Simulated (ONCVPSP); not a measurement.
uranium: one change to an ONCV potential, before and after

ONCVPSP 4.0.1 input, shortened (lines: element, Z, core and valence counts, functional; n l f; lmax; l rc ep ncon nbas qcut; lloc lpopt rc5 dvloc0; l nproj debl; icmod fcfact rcfact), LDA (Perdew-Zunger), scalar-relativistic:

```
  U 92.00   13    5        3      upf
    1    0    2.00
    2    0    2.00
    2    1    6.00
    3    0    2.00
    3    1    6.00
    3    2   10.00
    4    0    2.00
    4    1    6.00
    4    2   10.00
    4    3   14.00
    5    0    2.00
    5    1    6.00
    5    2   10.00
    5    3    3.00
    6    0    2.00
    6    1    6.00
    6    2    1.00
    7    0    2.00
    3
    0    2.60    0.00    5    8    5.00
    1    2.55    0.00    3    7    6.00
    2    4.00    0.00    4    8    3.20
    3    2.05    0.00    5    9    9.80
    4    5    1.35    0.00
    0    2    0.90
    1    2    0.60
    2    2    0.80
    3    2    1.40
    3    3.50    1.30
```

In the p channel the program set the typed energies aside and used -0.859, 0.250 Ha.

Change: local potential polynomial inside 1.35 bohr (lpopt 5, dvloc0 -1.5 Ha).

Cutoffs: the cutoffs (Ha) at which the residual kinetic energy of the hardest occupied pseudo-wave falls to 1 and 0.1 mHa per electron; they do not see the model core or the augmentation charge, which bear on the density cutoff. Errors are all-electron minus pseudo energies relative to the spin-unpolarised reference configuration.

Question: What does the change do?

Answer: The potential gets neither clearly harder nor softer (34 Ha and 39 Ha → 34 Ha and 39 Ha); the bound ghosts move from s to d, s; the errors of the 3 common tests hardly move; the range in which the p phases agree widens (upper end 1.0 → at the end of the scan). In the separable form a ghost depends on how the local part lies against the semilocal potential of the channel, so the choice of the local part can create or remove one.

```csv
quantity,base,changed
"cutoff, loose",34 Ha,34 Ha
"cutoff, tight",39 Ha,39 Ha
bound ghosts,s,"s, d"
GHOST(+) flags under 300 eV,"d at 12.2 eV, p at 32.7 eV",p at 9.4 eV
tests with a reliable result,3 of 4,3 of 4
"error for 5f3 6s2 6p6 6d1 7s1, meV [ΔE 6.93 eV]",-4.6,-4.7
"error for 5f3 6s2 6p6 6d1 7s0, meV [ΔE 19.28 eV]",-15,-16
"error for 5f3 6s2 6p6 6d1 7s0 7p1, meV [ΔE 11.05 eV]",-8.8,-9.1
s: phases at 2.64 bohr within 0.05 rad from the reference energy up to (Ha; the scan ends near 5),3.8,3.7
p: phases at 2.58 bohr within 0.05 rad from the reference energy up to (Ha; the scan ends near 5),1.0,to the end of the scan
d: phases at 4.07 bohr within 0.05 rad from the reference energy up to (Ha; the scan ends near 5),2.1,2.1
f: phases at 2.08 bohr within 0.05 rad from the reference energy up to (Ha; the scan ends near 5),to the end of the scan,to the end of the scan
"rms error of d²Exc/dni dnj with the model core, mHa",2.48,2.48
```

 A true bound ghost makes a file unfit for plane-wave use even where its test errors are small: the radial tests pick states by their node count and pass the ghost by.

The phases are scanned on a grid, which can step over a narrow ghost, so a range of agreement may be shorter than given.

Cost: two timed runs behind this took 4.4 s of wall time each, on one thread (processor not recorded).
